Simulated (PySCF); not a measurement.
Spin-rotation constants: CH$_{11}$B$_{5}$

Geometry:
```csv
atom,x (Å),y (Å),z (Å)
B1,-1.037,0.968,-0.232
B2,0.483,1.111,0.772
B3,-0.132,-0.395,0.253
B4,-0.149,-0.100,-1.426
B5,1.375,0.047,-0.417
H6,-2.166,1.223,-0.046
H7,0.714,1.490,1.858
C8,-0.565,-1.702,1.097
H9,-1.619,-1.944,0.967
H10,-0.405,-1.575,2.167
H11,-0.005,-2.587,0.801
H12,-0.483,-0.796,-2.309
H13,2.398,-0.526,-0.398
H14,-0.278,2.011,0.137
H15,1.560,1.306,-0.008
H16,1.074,0.382,-1.680
H17,-0.762,1.087,-1.538
```

Method used: GIAO PBE/def2-SVP magnetisability, rotational g tensor and spin-rotation constants, non-relativistic, gas phase (PySCF). Geometry: GFN2-xTB.

(1) Give the nuclear spin-rotation constants along the inertial axes (H = +C I·J) beside the isotropic shieldings.

## Answers

(1) Rotational constants 4.6428, 3.2434, 3.2432 GHz. A star marks the isotopologue with that one atom substituted, in its own axes.
```
atom  isotope  Caa (kHz)  Cbb (kHz)  Ccc (kHz)  mean (kHz)  σ (ppm)
  B1      11B      0.703      0.508      0.508       0.573    122.5
  B2      11B      0.702      0.515      0.515       0.577    121.8
  B3      11B      0.457      0.313      0.313       0.361    153.3
  B4      11B      0.704      0.500      0.500       0.568    123.3
  B5      11B      0.701      0.504      0.504       0.570    123.0
  H6       1H     -0.412     -0.115     -0.115      -0.214     28.5
  H7       1H     -0.411     -0.114     -0.114      -0.213     28.4
  H9       1H     -0.451     -0.184     -0.184      -0.273     31.6
 H10       1H     -0.451     -0.185     -0.185      -0.274     31.6
 H11       1H     -0.451     -0.184     -0.184      -0.273     31.6
 H12       1H     -0.413     -0.115     -0.115      -0.214     28.5
 H13       1H     -0.412     -0.115     -0.115      -0.214     28.5
 H14       1H     -0.437     -0.317     -0.317      -0.357     34.1
 H15       1H     -0.440     -0.317     -0.317      -0.358     34.1
 H16       1H     -0.444     -0.319     -0.319      -0.361     34.2
 H17       1H     -0.440     -0.318     -0.318      -0.359     34.2
  C8     13C*      0.472      0.276      0.275       0.341    201.6
```
Where two moments of inertia are equal or nearly so, the constants along those axes are given as their average.
For the geometry as given, no vibrational averaging.

Timing: the PySCF run behind this (17 atoms in its input) needed 23 s of wall time on one thread of Arm Neoverse V1, with a peak memory of 0.5 GiB. The host was shared, so the time is rough.
